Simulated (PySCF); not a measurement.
What settings do to a single point of [Ac(NH3)]3+

The sound run of [Ac(NH3)]3+ (singlet) uses PySCF 2.14.0, RKS B3LYP, Ac Stuttgart RSC 1997 with ECP60, N def2-SVP, H def2-SVP; non-relativistic Hamiltonian with scalar-relativistic core potentials where named; density fitting; no spin-orbit coupling, grid (50, 194), threshold 1e-8 Eh and 55 cycles, at the relaxed geometry:

```xyz
5

Ac    0.0000    0.0000   -0.1484
N     0.0000    0.0000    2.4225
H     0.9376    0.0000    2.8813
H    -0.4688    0.8120    2.8813
H    -0.4688   -0.8120    2.8813
```

There Ac1 has a Mulliken charge of 2.52 e and the dipole about the centre of mass is 4.11 D. Each run below changes one thing and starts from free metal ions and neutral atoms unless it says otherwise; with 55 cycles, smearing, a level shift and second-order steps follow where DIIS fails, and their cycles count. Energy shifts count from the sound run. On f atoms grids over 110 angular points are at least (60, 302).

```json
{"change": "start from a density of up to 30 smeared cycles (not counted)", "outcome": "converged", "cycles": "6", "energy shift (eV)": "0.0000", "largest force component (eV/Å)": "0.00", "charge on Ac1 (e)": "2.52", "dipole about the centre of mass (D)": "4.11"}
{"change": "grid (40, 110)", "outcome": "converged", "cycles": "11", "energy shift (eV)": "0.0003", "largest force component (eV/Å)": "0.01", "charge on Ac1 (e)": "2.52", "dipole about the centre of mass (D)": "4.11"}
{"change": "all coordinates × 0.94", "outcome": "converged", "cycles": "11", "energy shift (eV)": "0.39", "largest force component (eV/Å)": "2.76", "charge on Ac1 (e)": "2.50", "dipole about the centre of mass (D)": "4.14"}
```

How does the run with this change end: H3 put 1.1 Å from Ac1, limit 92 cycles?

outcome converged, cycles 17, energy shift (eV) 22.61, largest force component (eV/Å) 60.15, charge on Ac1 (e) 2.67, dipole about the centre of mass (D) 3.13.

Unsound on purpose, so not properties of the compound: H3 put 1.1 Å from Ac1, limit 92 cycles.

Forces carry noise of the integration grid, about 0.01 to 0.03 eV/Å.

Time and hardware: 7 timed runs behind this (inputs of 5 atoms) took 4.7 to 47 s of wall time each (median 6.3 s), on 2 threads of Arm Neoverse V1. The hosts were shared, so the times are rough.
